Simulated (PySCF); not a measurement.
ClGa, charge -1, doublet, geometry from GFN2-xTB (such geometries of metal compounds can be far from the true shape) (a state made from the parent by changing its charge; the spin is typed, not shown lowest) (a gas-phase anion, which may not be bound at this level).

PySCF was given this input:
```python
from pyscf import gto, scf, mcscf
import numpy

mol = gto.Mole()
mol.atom = '''
    Ga   -0.000000   -0.000000   -0.854968
    Cl    0.000000    0.000000    1.559059
'''
mol.basis = '6-31g*'
mol.charge = -1
mol.spin = 1
mol.verbose = 4
mol.build()

mf = scf.ROHF(mol)
mf.kernel()
mc = mcscf.CASSCF(mf, 7, 5)
mc.fix_spin_(ss=0.75)
mc.kernel()
occ = numpy.linalg.eigvalsh(mc.fcisolver.make_rdm1(mc.ci, mc.ncas, mc.nelecas))[::-1]
ss = mc.fcisolver.spin_square(mc.ci, mc.ncas, mc.nelecas)[0]
print('natural occupations', occ.round(4), ' <S^2>', round(ss, 4))
```

### Question
Predict the nuclear repulsion energy from CASSCF(5,7)/6-31G* (PySCF).

### Answer
115.5233 Eh

### Question
What is the computed SCF-reference Mulliken (on the basis functions themselves) charges in atom order (CASSCF(5,7)/6-31G*)?

### Answer
Ga1 -0.38, Cl2 -0.62

### Question
What number of basis functions does CASSCF(5,7)/6-31G* give?

### Answer
50

### Question
Estimate the natural occupations of the active orbitals that CASSCF(5,7)/6-31G* returns for this input.

### Answer
2.00, 1.93, 1.00, 0.04, 0.02, 0.01, 0.01

A gas-phase anion may not be bound at this level; its values then depend on the basis.

These values belong to the state on which the SCF converged, which isn't shown to be the lowest.
